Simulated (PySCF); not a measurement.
## Core levels of SMILES FC(F)I, CHF2I

Atom-mapped SMILES (the numbers label the heavy atoms): `[F:1][CH:2]([F:3])[I:4]` (H(Xn): hydrogen on atom n).

[PySCF 2.14 with density-fitted X2C routines: core levels; PBE0/pcJ-2 (dyall-v3z on I), gas phase, Gaussian nuclear model, structure from PBE0-D3(BJ)/def2-SVP]

Spinor energies are not binding energies: they lack relaxation and carry the functional's self-interaction error, while the splittings of deep shells compare well with spectra.

Question: List the spinor energies −ε of I4 between 25 eV and 9 keV with their spin–orbit splittings (two-component X2C with spin–orbit coupling (screened-nuclear two-electron part)).

Answer: 
```json
{"shell": "2s", "−ε (eV)": "5126.4", "splitting (eV)": ""}
{"shell": "2p1/2", "−ε (eV)": "4806.3", "splitting (eV)": "298.25"}
{"shell": "2p3/2", "−ε (eV)": "4508.1", "splitting (eV)": ""}
{"shell": "3s", "−ε (eV)": "1045.4", "splitting (eV)": ""}
{"shell": "3p1/2", "−ε (eV)": "912.9", "splitting (eV)": "56.71"}
{"shell": "3p3/2", "−ε (eV)": "856.2", "splitting (eV)": ""}
{"shell": "3d3/2", "−ε (eV)": "623.5", "splitting (eV)": "11.76"}
{"shell": "3d5/2", "−ε (eV)": "611.7", "splitting (eV)": ""}
{"shell": "4s", "−ε (eV)": "187.91", "splitting (eV)": ""}
{"shell": "4p1/2", "−ε (eV)": "141.10", "splitting (eV)": "11.09"}
{"shell": "4p3/2", "−ε (eV)": "130.01", "splitting (eV)": ""}
{"shell": "4d3/2", "−ε (eV)": "54.30", "splitting (eV)": "1.76"}
{"shell": "4d5/2", "−ε (eV)": "52.55", "splitting (eV)": ""}
```

Question: What binding energies does ΔSCF with one localised hole give?

Answer: 
```
atom   line  binding energy (eV)  −ε less binding energy (eV)  partner line (eV)
  I4  3d5/2               624.21                       -12.48       3d3/2 635.97
  I4  4d5/2                56.69                        -4.14        4d3/2 58.45
```

−ε falls short of the binding energy where the functional's self-interaction lifts the orbital by more than relaxation lowers the ion. The partner line adds the orbital splitting. Absolute values are off by a few eV, shifts between compounds are better.

Cost: the PySCF run behind this (5 atoms in its input) took 3.2 min on one thread of Arm Neoverse V1, with a peak memory of 1.5 GiB. The host was shared with other jobs, which can slow a run.
